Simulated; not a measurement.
The mendelevium ion Md21+, 80 electrons, occupied as [Hg]. Calculated with a radial shooting solver on a logarithmic mesh with Libxc functionals: scalar-relativistic Kohn-Sham, LDA (Slater exchange, VWN5 correlation), spin-polarised, spherical densities, finite nucleus; Fermi nuclear charge, rms radius 5.89 fm (estimated from 0.836 A^(1/3) + 0.57 fm). Some entries of the table are withheld. Estimate them.

orbital  occ.  eigenvalue (eV)  r(max) (bohr)  <1/r> (bohr^-1)
1s          2              (1)       0.006783            146.6
2s          2        -28849.38        0.04157            34.63
2p          6        -23191.44        0.03661              (2)
3s          2        -7865.085         0.1185            12.63
3p          6              (3)         0.1237            10.60
3d         10              (4)         0.1016            9.713
4s          2        -2463.845         0.2625            5.555
4p          6        -1961.744         0.2851            4.752
4d         10        -1523.789         0.2873            4.290
4f         14        -1085.422            (5)            3.959
5s          2        -927.6949         0.5282            2.636
5p          6        -758.5645         0.5883            2.270
5d         10        -597.8224         0.6433            1.986
6s          2        -458.9731         0.9890            1.398

Answer. 
(1) 1s eigenvalue (eV): -146601.6
(2) 2p <1/r> (bohr^-1): 27.26
(3) 3p eigenvalue (eV): -6326.931
(4) 3d eigenvalue (eV): -5178.547
(5) 4f r(max) (bohr): 0.2443

The calculation behind this took 0.31 s of wall time on one thread (processor not recorded).
